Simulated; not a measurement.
Reactions of `C[Si](C)(C)CBCl`.

Program: an electronic-structure code. Geometries: PBE0-D4/def2-TZVP. ΔE: electronic, gas phase. CCSD(T)/CBS adds triple-zeta CCSD(T) − MP2 to the extrapolated MP2 energy (def2 sets, frozen cores). This one scheme is used for every species. DFT in def2-TZVPP. For Ga, Se outer-core shells are correlated without core-valence functions, which leaves a few kJ/mol of doubt a bond. Scalar relativity is left out up to krypton. Each species was taken in one conformer, which may not be the lowest.

```csv
reaction,ωB97X-V (kJ/mol)
`C[Si](C)(C)CBCl` + `Cl[Si](Cl)(Cl)[SeH]` → `C[Si](C)(C)[Se][Si](Cl)(Cl)Cl` + `CBCl`,-69
`C[Si](C)(C)CBCl` + `[NH2][Al]([F])[Cl]` → `C[Si](C)(C)[Al]([F])[Cl]` + `NCBCl`,191
`C[Si](C)(C)CBCl` + `CC=O` → `C[Si](C)(C)C` + `O=CCBCl`,23
`C[Si](C)(C)CBCl` + `CCO` → `CCOBCl` + `C[Si](C)(C)C`,-119
`C[Si](C)(C)CBCl` + H–F → `C[Si](C)(C)F` + `CBCl`,-139
`C[Si](C)(C)CBCl` + `[F][GaH][Cl]` → `C[Si](C)(C)[CH2][Ga]([F])[Cl]` + `BCl`,17
`C[Si](C)(C)CBCl` + H₂ → `C[Si](C)(C)C` + `BCl`,11
`C[Si](C)(C)CBCl` + HCl → `C[Si](C)(C)Cl` + `CBCl`,-99
`C[Si](C)(C)CBCl` + H₂ → `C[SiH](C)C` + `CBCl`,-3
`C[Si](C)(C)CBCl` + H₂S → `SBCl` + `C[Si](C)(C)C`,-52
```

Task: Give the CCSD(T)/CBS values in the same order. (Estimate.)

Result: The calculation gave: -72, 201, 24, -117, -130, 8, 14, -96, 2, -52 kJ/mol.

Largest T1 diagnostic: 0.014, for `O=CCBCl`.

Wall times of runs on species here: PBE0-D4/def2-TZVP vibrational analysis (19 runs), 0.15 s to 4.7 min each. They ran on 2 to 4 threads of various AMD EPYC, Arm Neoverse and Intel Xeon processors (where recorded), plus one NVIDIA H100 GPU for one of the runs. Some shared hosts and GPUs; development build.
